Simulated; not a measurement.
A set of 12 reactions (ligand exchange), with CCSD(T)/CBS values in kJ/mol:

| reaction | ΔE |
| --- | --- |
| `[GaH2][I]` + `[OH][AlH2]` → `[AlH2][O][GaH2]` + HI | 61.5 |
| `[GeH3][NH][GeH3]` + `C[SeH]` → `C[Se][GeH3]` + `[NH2][GeH3]` | -49.1 |
| `OBNCS` + CH₃SH → `CSBO` + `NCS` | 47.9 |
| `O=CB[SiH3]` + `N[SiH3]` → `[SiH3]BN[SiH3]` + `C=O` | -137.2 |
| `C/C=[C](\N)[AlH2]` + CH₃OH → `C[O][AlH2]` + `C/C=C/N` | -126.8 |
| `O=[CH][Al]([OH])[SiH3]` + `OC[SiH2]Cl` → `[SiH3]OC[SiH2]Cl` + `O=[CH][AlH][OH]` | -79.2 |
| `B[SiH2]N[SiH3]` + `[OH][Hf]([Cl])([Cl])[Cl]` → `[SiH3][O][Hf]([Cl])([Cl])[Cl]` + `B[SiH2]N` | -56.8 |
| `[SiH3]N[SiH2][SeH]` + `NB(O)Cl` → `NB(Cl)O[SiH3]` + `N[SiH2][SeH]` | -26.8 |
| `COCS[SiH3]` + `[OH][In]([SH])[Br]` → `[SiH3][O][In]([SH])[Br]` + `COCS` | -45.1 |
| `F[SiH2]C[SiH](F)F` + `BN[SiH3]` → `BN([SiH3])[SiH2]F` + `C[SiH](F)F` | -51.3 |
| `FC[O][ZnH]` + `OC(F)F` → `FC(F)[O][ZnH]` + `OCF` | -10.6 |
| `F[SiH2]O[SiH3]` + `OC[TeH]` → `[SiH3]OC[TeH]` + `O[SiH2]F` | 17.6 |

Isolated molecules relaxed with PBE0-D4/def2-TZVP; ΔE leaves out vibrations. CCSD(T)/CBS adds triple-zeta CCSD(T) − MP2 to the extrapolated MP2 energy (def2 sets, frozen cores). This one scheme is used for every species. Double bonds are as drawn, so ΔE can hold a change between cis and trans. Functionals use def2-TZVPP. B3LYP here is the variant with VWN-RPA as its local correlation; programs differ in this. def2 core potentials past Kr. For Br, Ga, Ge, Hf, I, In, Se, Te outer-core shells are correlated without core-valence functions, which leaves a few kJ/mol of doubt a bond. Scalar relativity is left out up to krypton. Each species was taken in one conformer, which may not be the lowest.

Task: Give the mean, mean absolute and largest difference (level minus CCSD(T)/CBS, kJ/mol) for: PBE-D4, r2SCAN-D4, PBE0-D4, B3LYP-D4, ωB97X-V, B2PLYP, PBE0, B3LYP, HF/def2-TZVPP, HF/def2-QZVPP, MP2/def2-QZVPP, SCS-MP2/def2-QZVPP, HF/CBS(def2), CCSD/CBS(def2). (Best estimate.)

Result: Computed: 
| level | mean | mean absolute | largest |
| --- | --- | --- | --- |
| PBE-D4 | 6.6 | 9.0 | 26.9 |
| r2SCAN-D4 | 2.3 | 3.6 | 13.3 |
| PBE0-D4 | 4.6 | 6.1 | 18.8 |
| B3LYP-D4 | -0.6 | 2.2 | 5.5 |
| ωB97X-V | 0.4 | 1.6 | -4.5 |
| B2PLYP | -1.8 | 3.3 | -7.9 |
| PBE0 | 4.4 | 6.2 | 19.2 |
| B3LYP | -1.0 | 4.1 | -9.3 |
| HF/def2-TZVPP | -7.3 | 10.7 | -26.1 |
| HF/def2-QZVPP | -8.0 | 11.6 | -28.5 |
| MP2/def2-QZVPP | -1.6 | 2.0 | -10.6 |
| SCS-MP2/def2-QZVPP | -3.2 | 4.1 | -14.5 |
| HF/CBS(def2) | -8.1 | 11.7 | -28.8 |
| CCSD/CBS(def2) | -1.1 | 1.8 | -4.1 |

The largest T1 diagnostic in the set is 0.021, for `O=CB[SiH3]` (customary mark 0.02).

CCSD(T)/CBS is a level of theory with its own doubt, and the functionals carry their triple-zeta basis error, so these figures describe this set and don't rank the functionals.

Wall-clock times of runs on species here (2 to 13 atoms): PBE-D4/def2-TZVPP single point (48 runs), 0.4 to 5.5 s each on 2 to 4 threads, plus one NVIDIA H100 GPU for one of the runs; r2SCAN-D4/def2-TZVPP single point (48 runs), 0.65 to 10 s each on 2 to 4 threads, plus one NVIDIA H100 GPU for one of the runs; CCSD(T)/def2-QZVPP single point (8 runs), 2.6 to 87 s each on 2 to 4 threads, plus one NVIDIA H100 GPU for 2 of the runs; PBE0-D4/def2-TZVP vibrational analysis (37 runs), 3.6 s to 3.2 min each on 2 to 4 threads, plus one NVIDIA H100 GPU for one of the runs. They ran on various AMD EPYC, Arm Neoverse and Intel Xeon processors (where recorded). Some hosts and some GPUs were shared, so the times are rough. The program was a development build.
